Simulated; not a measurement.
Values are calculated unless marked as measured or tabulated.
Q: Species: Fm III. Configuration: [Rn] 5f11 6f1 (not the ground configuration). Code: a radial shooting solver on a logarithmic mesh with Libxc functionals. Model: scalar-relativistic Kohn-Sham, PBEsol, spin-unpolarised, spherical densities, point nucleus. Some entries of the table are withheld. Estimate them.

orbital  occ.  eigenvalue (hartree)  <r> (bohr)  r(max) (bohr)
1s          2             -5254.222     0.01196       0.006889
2s          2             -1015.983         (1)        0.04215
2p          6             -814.6057     0.04812        0.03708
3s          2             -263.7998      0.1299         0.1202
3p          6             -209.0361      0.1364         0.1253
3d         10             -168.0111      0.1247         0.1029
4s          2             -71.00187      0.2791         0.2666
4p          6             -53.20572      0.3048         0.2896
4d         10             -37.58002      0.3150         0.2920
4f         14             -21.77292      0.3047         0.2496
5s          2             -17.02387      0.5657         0.5421
5p          6             -11.31476      0.6429         0.6082
5d         10              -5.95836      0.7419         0.6777
6s          2              -3.10479       1.236            (2)
6p          6              -1.76359       1.549          1.377
5f         11              -1.09150         (3)            (4)
6f          1              -0.22748       5.870          5.353

A: 
(1) 2s <r> (bohr): 0.05022
(2) 6s r(max) (bohr): 1.133
(3) 5f <r> (bohr): 1.062
(4) 5f r(max) (bohr): 0.8199

Cost: the calculation behind this took 0.22 s of wall time on one thread of Arm Neoverse V2. The host was shared with other jobs.
